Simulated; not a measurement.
All-electron atom: Am II in [Rn] 5f7 7s1.

Calculated with a radial shooting solver on a logarithmic mesh with Libxc functionals: Dirac Kohn-Sham, BLYP, spin-unpolarised, spherical densities, finite nucleus; open shells fill j = l - 1/2 first; Fermi nuclear charge, rms radius 5.9048 fm.

Energy parts (eV):
| part | energy |
|---|---|
| total | -829873.33 |
| kinetic | 1033019.18 |
| electron-nucleus | -2156777.24 |
| Hartree | 307746.14 |
| exchange-correlation | -13861.41 |

Orbitals (lengths in bohr, moments of r in powers of bohr):
orbital  occ.  eigenvalue (eV)       <r^4>      <r^2>      <r>  small-component weight
1s1/2       2        -125092.5   1.652e-07  0.0002391  0.01302                1.37e-01
2s1/2       2        -23656.02  0.00002204   0.003502  0.05379                3.26e-02
2p1/2       2        -22866.42  0.00001244   0.002391  0.04333                3.28e-02
2p3/2       4        -18371.24  0.00002483   0.003552  0.05397                2.73e-02
3s1/2       2        -6035.950   0.0007823    0.02267   0.1402                1.12e-02
3p1/2       2        -5669.424   0.0006579    0.02027   0.1314                1.12e-02
3p3/2       4        -4625.013    0.001087    0.02635   0.1505                9.60e-03
3d3/2       4        -4039.728   0.0006822    0.01969   0.1295                9.50e-03
3d5/2       6        -3831.641   0.0007862    0.02130   0.1351                9.10e-03
4s1/2       2        -1569.154     0.01562     0.1044   0.3039                4.13e-03
4p1/2       2        -1401.007     0.01574     0.1036   0.3015                4.03e-03
4p3/2       4        -1124.297     0.02474     0.1304   0.3388                3.41e-03
4d3/2       4        -855.5512     0.02546     0.1287   0.3342                3.20e-03
4d5/2       6        -805.1927     0.02879     0.1370   0.3452                3.05e-03
4f5/2       6        -451.4055     0.02901     0.1282   0.3314                2.71e-03
4f7/2       8        -437.9217     0.03077     0.1322   0.3367                2.65e-03
5s1/2       2        -356.1362      0.2708     0.4397   0.6270                1.37e-03
5p1/2       2        -289.0001      0.3200     0.4738   0.6494                1.27e-03
5p3/2       4        -220.9230      0.5094     0.5972   0.7294                1.05e-03
5d3/2       4        -122.1981      0.8380     0.7449   0.8096                8.48e-04
5d5/2       6        -112.0748      0.9638     0.7977   0.8378                7.99e-04
6s1/2       2         -56.3086       6.791      2.166    1.392                3.27e-04
6p1/2       2         -36.9008       11.33      2.743    1.560                2.58e-04
6p3/2       4         -26.3569       21.67      3.762    1.825                1.87e-04
7s1/2       1          -9.0446       362.5      15.60    3.729                4.29e-05
5f5/2       6          -8.8376       13.23      2.272    1.338                3.63e-04
5f7/2       1          -7.6946       16.99      2.507    1.396                3.41e-04

The highest occupied level is 5f7/2 at -7.695 eV. The density falls to 0.001 e/bohr^3 at r = 4.55 bohr. Summed over all electrons, <r^2> = 73.11 bohr^2, which gives a Langevin (diamagnetic) susceptibility term of -57.9 x 10^-6 cm^3/mol.

Run time: the run behind this took 0.24 s of wall time on one thread (processor not recorded).
